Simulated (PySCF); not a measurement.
The aim was a calculation of C7H13O, doublet, geometry from GFN2-xTB with PySCF with R2SCAN/STO-3G.

Input for PySCF:
```python
from pyscf import gto, scf, dft

mol = gto.Mole()
mol.atom = '''
C     3.76996117   -0.03779806   -0.25734076
C     2.69569237    0.75418593    0.51595414
C     1.49699460   -0.06504665    0.79234717
C     0.35652600   -0.14701478   -0.14076452
C    -0.99327247    0.03709125    0.57578167
C    -2.16771257   -0.22815835   -0.34011532
C    -3.46523325    0.39081919    0.12088745
O    -2.07927014   -0.87777189   -1.35024190
H     4.64159171    0.58694944   -0.43793270
H     3.37279599   -0.37151514   -1.21251134
H     4.07718632   -0.91052846    0.31344598
H     3.14118730    1.09796698    1.45414138
H     2.42309306    1.62960792   -0.07932072
H     1.51761807   -0.74315254
H     0.31550201   -1.12846133   -0.63507412
H     0.45224160    0.60652789   -0.92519285
H    -1.07069337    1.03831114    1.00264664
H    -1.06126732   -0.67788533    1.40096999
H    -4.30035193   -0.02695552   -0.43498603
H    -3.42435564    1.46352462   -0.06147147
H    -3.60812196    0.23331447    1.18680645
'''
mol.basis = 'sto-3g'
mol.spin = 1
mol.verbose = 4
mol.build()

mf = dft.UKS(mol)
mf.xc = 'r2scan'
mf.kernel()
```

It wrote (shortened):

```
Traceback (most recent call last):
  File "input.py", line 30, in <module>
  File "site-packages/pyscf/gto/mole.py", line 2558, in build
  File "site-packages/pyscf/gto/mole.py", line 394, in format_atom
  File "site-packages/pyscf/gto/mole.py", line 394, in <listcomp>
  File "site-packages/pyscf/gto/mole.py", line 372, in str2atm
ValueError: Coordinates error in H     1.51761807   -0.74315254
```

Problem. Diagnose this run.

Solution. The z coordinate of atom 14 was lost. The program stops before any SCF cycle: `ValueError: Coordinates error in H     1.51761807   -0.74315254`. Mend: give three coordinates.
```diff
-H     1.51761807   -0.74315254
+    H     1.51761807   -0.74315254    1.62991485
```
The mended run converges to -345.21511 Eh.
